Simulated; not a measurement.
Several starts with the same atoms were relaxed. CH2AlN. Multiplicity 1 throughout.

Calculation: PBE/def2-TZVP, restricted.

```json
[
 {"": "A", "start": "[CH][N]=[AlH]", "first stationary point": "minimum", "final structure": "same bonds", "point group": "Cs", "ΔE (kcal/mol)": "32.8"},
 {"": "B", "start": "N#[C][AlH2]", "first stationary point": "minimum", "final structure": "same bonds", "point group": "C2v", "ΔE (kcal/mol)": "1.7"},
 {"": "C", "start": "[C]=[N][AlH2]", "first stationary point": "minimum", "final structure": "same bonds", "point group": "C2v", "ΔE (kcal/mol)": "2.3"},
 {"": "D", "start": "[CH]1=[N][AlH]1", "first stationary point": "minimum", "final structure": "same bonds", "point group": "Cs", "ΔE (kcal/mol)": "32.8"},
 {"": "E", "start": "[CH2]1[N]=[Al]1", "first stationary point": "minimum", "final structure": "lost C–Al (bonds: 1 Al–N, 2 C–H, 1 C–N)", "point group": "C2v", "ΔE (kcal/mol)": "0.0"}
]
```

ΔE is the electronic energy of the final structure above the lowest one found. Bonds are judged by distance (1.2 times the sum of covalent radii, 1.32 for bridging hydrogen, 1.5 where pieces are held stiffly; atoms across a flat four-ring of two O, N, S or halogen bridges, and doubly bridged s-block atoms, are not joined). An optimiser finds the nearest stationary point, so a lower structure may exist. Each isomer stands in the conformation that its start led to.
D: The multiplicity was held at 1; other spin states were not compared, and one may lie lower.
